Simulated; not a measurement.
A set of 12 reactions (group exchange), with CCSD(T)/CBS values in kJ/mol:

```csv
reaction,ΔE
`CC(=N)CCl` + `CC(C)Cl` → `CC(Cl)CCCl` + `CC=N`,15.3
`O[SiH](I)CF` + `C1C[SiH2]1` → `FC[SiH]1CC1` + `O[SiH2]I`,9.1
`N=C(N)[TeH]` + SiH₄ → `N=C([SiH3])[TeH]` + NH₃,-5.1
`[SiH3]O[CH2][AlH][Cl]` + `O[SiH3]` → `O[SiH2][AlH][Cl]` + `CO[SiH3]`,-4.1
`[SiH3]C[CH2][GeH3]` + `[CH3][AlH2]` → `[CH3][AlH][CH2][GeH3]` + `C[SiH3]`,-71.2
`N[SiH2][SiH2]Cl` + SiH₄ → `N[SiH2][SiH2][SiH3]` + HCl,85.9
`B[AsH]C[SiH3]` + `C1=NC1` → `[SiH3]C[AsH2]` + `BC1C=N1`,2.9
`BB(F)BF` + `COC(N)O` → `BB(F)OC` + `NC(O)BF`,-196.9
`FC1BS1` + CH₃SH → `SCC1BS1` + H–F,-64.6
`C=C[Se][GeH3]` + GeH₄ → `[GeH3][Se][GeH3]` + `C=C`,-100.9
`C[NH][InH][F]` + CH₄ → `C[NH][InH][CH3]` + H–F,93.3
`Cl[B](Cl)[GeH3]` + CH₄ → `C[B](Cl)[GeH3]` + HCl,83.5
```

Isolated molecules relaxed with PBE0-D4/def2-TZVP; ΔE leaves out vibrations. CCSD(T)/CBS adds triple-zeta CCSD(T) − MP2 to the extrapolated MP2 energy (def2 sets, frozen cores). This one scheme is used for every species. DFT in def2-TZVPP. B3LYP here is the variant with VWN-RPA as its local correlation; programs differ in this. Elements past krypton have def2 core potentials. For As, Ge, I, In, Se, Te outer-core shells are correlated without core-valence functions, which leaves a few kJ/mol of doubt a bond. Scalar relativity is left out up to krypton. Each species was taken in one conformer, which may not be the lowest.

**Question.** Give the mean, mean absolute and largest difference (level minus CCSD(T)/CBS, kJ/mol) for: r2SCAN-D4, PBE0-D4, B3LYP-D4, ωB97X-V, ωB97M-V, B2PLYP, PBE, PBE0, SCS-MP2/def2-TZVPP, CCSD(T)/def2-TZVPP, HF/def2-QZVPP, MP2/def2-QZVPP, SCS-MP2/def2-QZVPP, CCSD/CBS(def2). (Estimate.)

**Answer.** The calculation gave: 
```json
{"level": "r2SCAN-D4", "mean": "4.1", "mean absolute": "6.3", "largest": "18.9"}
{"level": "PBE0-D4", "mean": "1.5", "mean absolute": "4.6", "largest": "14.5"}
{"level": "B3LYP-D4", "mean": "3.4", "mean absolute": "5.6", "largest": "17.9"}
{"level": "ωB97X-V", "mean": "4.7", "mean absolute": "5.7", "largest": "19.3"}
{"level": "ωB97M-V", "mean": "3.3", "mean absolute": "4.6", "largest": "16.3"}
{"level": "B2PLYP", "mean": "3.2", "mean absolute": "5.8", "largest": "16.7"}
{"level": "PBE", "mean": "3.2", "mean absolute": "8.7", "largest": "25.3"}
{"level": "PBE0", "mean": "2.1", "mean absolute": "6.1", "largest": "18.1"}
{"level": "SCS-MP2/def2-TZVPP", "mean": "1.8", "mean absolute": "3.1", "largest": "8.5"}
{"level": "CCSD(T)/def2-TZVPP", "mean": "0.3", "mean absolute": "2.0", "largest": "-5.1"}
{"level": "HF/def2-QZVPP", "mean": "4.9", "mean absolute": "11.1", "largest": "26.0"}
{"level": "MP2/def2-QZVPP", "mean": "-0.1", "mean absolute": "4.4", "largest": "-12.2"}
{"level": "SCS-MP2/def2-QZVPP", "mean": "1.6", "mean absolute": "3.2", "largest": "10.6"}
{"level": "CCSD/CBS(def2)", "mean": "0.0", "mean absolute": "1.5", "largest": "-2.7"}
```

The largest T1 diagnostic in the set is 0.016, for `FC1BS1` (customary mark 0.02).

CCSD(T)/CBS is a level of theory with its own doubt, and the functionals carry their triple-zeta basis error, so these figures describe this set and don't rank the functionals.

Wall times of runs on species here (2 to 14 atoms): PBE0-D4/def2-TZVPP single point (44 runs), 0.15 to 14 s each on 2 to 4 threads, plus one NVIDIA H100 GPU for 2 of the runs; r2SCAN-D4/def2-TZVPP single point (44 runs), 0.5 to 20 s each on 2 to 4 threads, plus one NVIDIA H100 GPU for 2 of the runs; wB97X-V/def2-TZVPP single point (44 runs), 0.4 to 16 s each on 2 to 4 threads, plus one NVIDIA H100 GPU for 2 of the runs; wB97M-V/def2-TZVPP single point (44 runs), 0.55 to 20 s each on 2 to 4 threads, plus one NVIDIA H100 GPU for 2 of the runs; PBE0-D4/def2-TZVP relaxation (44 runs), 0.65 s to 2.7 min each on 2 to 4 threads, plus one NVIDIA H100 GPU for 2 of the runs; PBE0-D4/def2-TZVP vibrational analysis (33 runs), 1.2 s to 3.5 min each on 2 to 4 threads, plus one NVIDIA H100 GPU for one of the runs. They ran on various AMD EPYC, Arm Neoverse and Intel Xeon processors (where recorded). Some hosts and some GPUs were shared with other jobs. The program was a development build.
